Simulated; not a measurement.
Isolated molecules relaxed with PBE0-D4/def2-TZVP; ΔE leaves out vibrations. CCSD(T)/CBS adds triple-zeta CCSD(T) − MP2 to the extrapolated MP2 energy (def2 sets, frozen cores). This one scheme is used for every species. DFT in def2-TZVPP. B3LYP here is the variant with VWN-RPA as its local correlation; programs differ in this. One conformer a species, not always the lowest.

Consider the formal exchange of groups at the Si–B bond: `B[SiH](F)CC` + `CC1CC1` → `CC[SiH2]F` + `BC1(C)CC1`.

```csv
level,ΔE (kcal/mol),difference from CCSD(T)/CBS
PBE-D4,-11.8,1.3
r2SCAN-D4,-12.8,0.3
PBE0-D4,-11.7,1.4
B3LYP-D4,-12.5,0.6
ωB97X-V,-11.9,1.2
ωB97M-V,-13.5,-0.4
B2PLYP,-13.0,0.1
PBE,-11.3,1.8
r2SCAN,-12.7,0.4
PBE0,-11.4,1.7
B3LYP,-11.8,1.3
HF/def2-TZVPP,-11.1,2.0
MP2/def2-TZVPP,-15.2,-2.1
SCS-MP2/def2-TZVPP,-14.1,-1.0
CCSD/def2-TZVPP,-12.2,0.9
CCSD(T)/def2-TZVPP,-12.8,0.3
HF/def2-QZVPP,-11.2,1.9
MP2/def2-QZVPP,-15.3,-2.2
SCS-MP2/def2-QZVPP,-14.2,-1.1
HF/CBS(def2),-11.3,1.8
MP2/CBS(def2),-15.4,-2.3
CCSD/CBS(def2),-12.4,0.7
CCSD(T)/CBS,-13.1,0
```

Largest T1 diagnostic among the species: 0.011.

In def2-TZVPP, CCSD(T) changes the Hartree–Fock value by −1.8 kcal/mol (the triples alone add −0.7 kcal/mol) and MP2 changes it by −4.1 kcal/mol. The D4 term adds −0.7 kcal/mol with B3LYP and −0.4 kcal/mol with PBE0; it sums over pairs of atoms, weighted by their polarisabilities, and B3LYP, whose exchange is more repulsive, gets the larger term.

CCSD(T)/CBS has its own doubt, a few kJ/mol and more with outer-core shells, so smaller differences from it don't rank the levels.

Wall-clock times of runs on species here (11 to 14 atoms): PBE-D4/def2-TZVPP single point (4 runs), 2.5 to 3.8 s each on 2 to 4 threads; CCSD(T)/def2-TZVPP single point (4 runs), 7.5 s to 8 min each on 2 to 4 threads, plus one NVIDIA H100 GPU for one of the runs. They ran on various AMD EPYC and Arm Neoverse processors. The hosts and some GPUs were shared, so the times are rough. The program was a development build.
